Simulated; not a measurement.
`[BH2][Zn][F]` + `CBS` → `BSBC` + `[F][ZnH]` at 298.15 K and 1 bar (cleavage of the B–Zn bond).

Computed with an electronic-structure code on PBE0-D4/def2-TZVP structures; ΔE is electronic, products minus reactants. CCSD(T)/CBS adds triple-zeta CCSD(T) − MP2 to the extrapolated MP2 energy (def2 sets, frozen cores). Scalar relativity is left out up to krypton. One conformer a species, not always the lowest.

```json
{"species": "`[BH2][Zn][F]`", "CCSD(T)/CBS energy (Eh)": "-1904.16040", "H − E (kJ/mol)": "70.6", "S (J/(mol·K))": "282.2"}
{"species": "`CBS`", "CCSD(T)/CBS energy (Eh)": "-463.66090", "H − E (kJ/mol)": "169.8", "S (J/(mol·K))": "285.8"}
{"species": "`BSBC`", "CCSD(T)/CBS energy (Eh)": "-489.06011", "H − E (kJ/mol)": "207.6", "S (J/(mol·K))": "323.5"}
{"species": "`[F][ZnH]`", "CCSD(T)/CBS energy (Eh)": "-1878.79355", "H − E (kJ/mol)": "32.0", "S (J/(mol·K))": "233.4"}
```

H − E and S are ideal-gas, rigid-rotor, harmonic terms from PBE0-D4/def2-TZVP, for one conformer and one mirror image of each species. 1 Eh = 2625.50 kJ/mol, R = 8.31446 J/(mol·K).

Q: By hand: ΔE, ΔH, ΔS and ΔG.

A: ΔE = (-489.06011) + (-1878.79355) − (-1904.16040) − (-463.66090) = -0.03236 Eh = -85.0 kJ/mol. Δ(H − E) = 207.6 + 32.0 − 70.6 − 169.8 = -0.8, so ΔH = -85.8 kJ/mol. ΔS = 323.5 + 233.4 − 282.2 − 285.8 = -11.1 J/(mol·K). ΔG = -85.8 − 298.15 × (-11.1)/1000 = -82.5 kJ/mol.

Q: By hand: the equilibrium constant, and the temperature at which ΔG would vanish if ΔH and ΔS stayed fixed.

A: log₁₀ K = −ΔG/(RT ln 10) = 14.5. ΔG = 0 at ΔH/ΔS = 7730 K, far beyond where these terms or the molecules hold.

The number of gas molecules stays the same, so ΔS is small and ΔH decides. A doubt of 5 kJ/mol in ΔE shifts log₁₀ K by 0.9 here. Other conformers and mirror images would add mixing entropy, several J/(mol·K) or more a flexible species. These are equilibria of isolated gas molecules and say nothing of rates. Largest T1 diagnostic: 0.018 (customary marks: 0.02 for closed shells, 0.045 for open ones).

Wall times of runs on species here (3 to 10 atoms): PBE0-D4/def2-TZVP relaxation (4 runs), 4.9 to 16 s each; PBE0-D4/def2-TZVP vibrational analysis (4 runs), 9.5 to 72 s each. They ran on 2 threads of various AMD EPYC, Arm Neoverse and Intel Xeon processors (where recorded). Some hosts were shared with other jobs. The program was a development build.
